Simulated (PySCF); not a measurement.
Compound: C₃H₆SeSi.
Structure used (PBE0-D3(BJ)/def2-SVP), in Å, numbered top down from 1:
```
atom  x, y, z in Å
C1     2.073    0.139    0.173
C2     0.755   -0.005    0.307
C3    -0.288   -0.177   -0.781
Si4   -1.801    0.030    0.342
Se5   -0.209    0.009    1.988
H6     2.526    0.127   -0.823
H7     2.735    0.273    1.031
H8    -0.175    0.548   -1.603
H9    -0.244   -1.190   -1.216
H10   -2.551    1.314    0.204
H11   -2.782   -1.095    0.364
```

Level of theory: PBE0-D3(BJ)/def2-SVP geometry optimisation, gas phase in PySCF.

Take the most abundant isotopes and a rigid rotor. The values belong to one conformer with, in the numbering `[CH2:1]=[C:2]1[CH2:3][SiH2:4][Se:5]1`, C1–C2–C3–Si4 -170°, C2–C3–Si4–Se5 -7°, C3–Si4–Se5–C2 6°, C1–C2–Se5–Si4 171°.

Question: What are A, B and C (MHz)?

Answer: Ia = 162.49, Ib = 178.27, Ic = 330.24 u·Å²; 505379 MHz·u·Å²/I gives A = 3110, B = 2835, C = 1530 MHz.

Question: Classify the top.

Answer: An asymmetric top. Ray's parameter κ = (2B − A − C)/(A − C) = 0.651; −1 is the prolate and +1 the oblate limit.

Question: Is it planar, by Δ = Ic − Ia − Ib?

Answer: Not planar: Δ = Ic − Ia − Ib = -10.52 u·Å². For a rigid frame Δ = −2 Σ m c², so Σ m c² = 5.26 u·Å² lies off the ab plane: 4.71 from hydrogen and 0.55 from heavier atoms. The atom farthest from that plane is 1.37 Å away.

Question: Which types of transition are allowed, and where do some lines up to J = 4 fall?

Answer: The dipole components are |μa| = 0.47 D, |μb| = 1.63 D, |μc| = 0.07 D. Intensities carry the squares of the components, which stand as 0.08 : 1.00 : 0.00 (a : b : c). Some of the stronger lines:

```json
{"type": "b", "branch": "Q", "J(Ka,Kc)": "1(1,0) ← 1(0,1)", "MHz": "1580", "lower level (cm⁻¹)": "0.146"}
{"type": "b", "branch": "Q", "J(Ka,Kc)": "2(2,0) ← 2(1,1)", "MHz": "1894", "lower level (cm⁻¹)": "0.533"}
{"type": "b", "branch": "Q", "J(Ka,Kc)": "4(3,1) ← 4(2,2)", "MHz": "3578", "lower level (cm⁻¹)": "1.774"}
{"type": "b", "branch": "Q", "J(Ka,Kc)": "3(2,1) ← 3(1,2)", "MHz": "3718", "lower level (cm⁻¹)": "0.991"}
{"type": "b", "branch": "R", "J(Ka,Kc)": "1(1,1) ← 0(0,0)", "MHz": "4641", "lower level (cm⁻¹)": "0.000"}
{"type": "b", "branch": "Q", "J(Ka,Kc)": "3(3,1) ← 3(2,2)", "MHz": "5176", "lower level (cm⁻¹)": "0.997"}
{"type": "b", "branch": "Q", "J(Ka,Kc)": "3(1,2) ← 3(0,3)", "MHz": "7047", "lower level (cm⁻¹)": "0.756"}
{"type": "b", "branch": "Q", "J(Ka,Kc)": "3(2,2) ← 3(1,3)", "MHz": "7234", "lower level (cm⁻¹)": "0.756"}
{"type": "b", "branch": "Q", "J(Ka,Kc)": "4(3,2) ← 4(2,3)", "MHz": "7334", "lower level (cm⁻¹)": "1.547"}
{"type": "b", "branch": "R", "J(Ka,Kc)": "2(1,2) ← 1(0,1)", "MHz": "7701", "lower level (cm⁻¹)": "0.146"}
{"type": "b", "branch": "Q", "J(Ka,Kc)": "4(1,3) ← 4(0,4)", "MHz": "10010", "lower level (cm⁻¹)": "1.212"}
{"type": "b", "branch": "R", "J(Ka,Kc)": "3(1,3) ← 2(0,2)", "MHz": "10640", "lower level (cm⁻¹)": "0.401"}
{"type": "b", "branch": "R", "J(Ka,Kc)": "2(2,1) ← 1(1,0)", "MHz": "10861", "lower level (cm⁻¹)": "0.198"}
{"type": "b", "branch": "R", "J(Ka,Kc)": "3(1,2) ← 2(2,1)", "MHz": "12905", "lower level (cm⁻¹)": "0.561"}
{"type": "b", "branch": "R", "J(Ka,Kc)": "2(2,0) ← 1(1,1)", "MHz": "13234", "lower level (cm⁻¹)": "0.155"}
{"type": "b", "branch": "R", "J(Ka,Kc)": "4(0,4) ← 3(1,3)", "MHz": "13677", "lower level (cm⁻¹)": "0.756"}
{"type": "b", "branch": "R", "J(Ka,Kc)": "4(1,3) ← 3(2,2)", "MHz": "16453", "lower level (cm⁻¹)": "0.997"}
{"type": "b", "branch": "R", "J(Ka,Kc)": "4(2,3) ← 3(1,2)", "MHz": "16668", "lower level (cm⁻¹)": "0.991"}
{"type": "b", "branch": "R", "J(Ka,Kc)": "3(3,1) ← 2(2,0)", "MHz": "17203", "lower level (cm⁻¹)": "0.596"}
{"type": "b", "branch": "R", "J(Ka,Kc)": "3(3,0) ← 2(2,1)", "MHz": "19055", "lower level (cm⁻¹)": "0.561"}
{"type": "b", "branch": "R", "J(Ka,Kc)": "4(3,2) ← 3(2,1)", "MHz": "20284", "lower level (cm⁻¹)": "1.115"}
{"type": "b", "branch": "R", "J(Ka,Kc)": "3(2,1) ← 2(1,2)", "MHz": "21362", "lower level (cm⁻¹)": "0.402"}
{"type": "b", "branch": "R", "J(Ka,Kc)": "4(4,1) ← 3(3,0)", "MHz": "23616", "lower level (cm⁻¹)": "1.196"}
{"type": "b", "branch": "R", "J(Ka,Kc)": "4(4,0) ← 3(3,1)", "MHz": "24916", "lower level (cm⁻¹)": "1.170"}
{"type": "b", "branch": "R", "J(Ka,Kc)": "4(3,1) ← 3(2,2)", "MHz": "26847", "lower level (cm⁻¹)": "0.997"}
{"type": "b", "branch": "R", "J(Ka,Kc)": "4(2,2) ← 3(1,3)", "MHz": "30503", "lower level (cm⁻¹)": "0.756"}
```

No PBE0-D3(BJ)/def2-SVP frequencies stand behind this structure, so it isn't proved a minimum. Zero-point vibration and centrifugal distortion are left out.

The PBE0-D3(BJ)/def2-SVP geometry optimisation behind this (11 atoms in its input) took 65 s on one thread of Arm Neoverse V1, with a peak memory of 0.51 GiB. The host was shared with other jobs.
